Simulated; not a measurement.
Species: Hs+. Configuration: [Rn] 5f13 6d6 7s2 (not the ground configuration). Method: scalar-relativistic Kohn-Sham, PBE, spin-polarised, spherical densities, point nucleus; open shells are filled with parallel spins first (spin-orbit coupling, left out, can overturn this in heavy ions); computed with a radial shooting solver on a logarithmic mesh with Libxc functionals.

Unscreened Slater integrals over Kohn-Sham orbitals (hartree). They are taken over the spin-up orbitals.

\begin{tabular}{lr}
integral & value \\ \hline
F0(6d,6d) & 0.48365 \\
F2(6d,6d) & 0.25638 \\
F4(6d,6d) & 0.17106 \\
F0(6d,7s) & 0.40113 \\
G2(6d,7s) & 0.14525 \\
F0(6d,5f) & 0.60749 \\
F2(6d,5f) & 0.17881 \\
F4(6d,5f) & 0.088822 \\
G1(6d,5f) & 0.064714 \\
G3(6d,5f) & 0.056588 \\
G5(6d,5f) & 0.045182 \\
F0(7s,7s) & 0.35866 \\
F0(7s,5f) & 0.45681 \\
G3(7s,5f) & 0.020694 \\
F0(5f,5f) & 1.1433 \\
F2(5f,5f) & 0.58084 \\
F4(5f,5f) & 0.38605 \\
F6(5f,5f) & 0.28636 \\
\end{tabular}

Derived for the open shells (J is the average intra-shell exchange parameter used in DFT+U). 5f: F4/F2 = 0.665, F6/F2 = 0.493, J = (286 F2 + 195 F4 + 250 F6)/6435 = 0.04864 hartree. 6d: Racah B = F2/49 - 5 F4/441 = 0.003293 hartree, C = 35 F4/441 = 0.01358 hartree, C/B = 4.12, F4/F2 = 0.667, J = (F2 + F4)/14 = 0.03053 hartree.

Cost: the calculation behind this needed 0.42 s of wall time on one thread (processor not recorded).
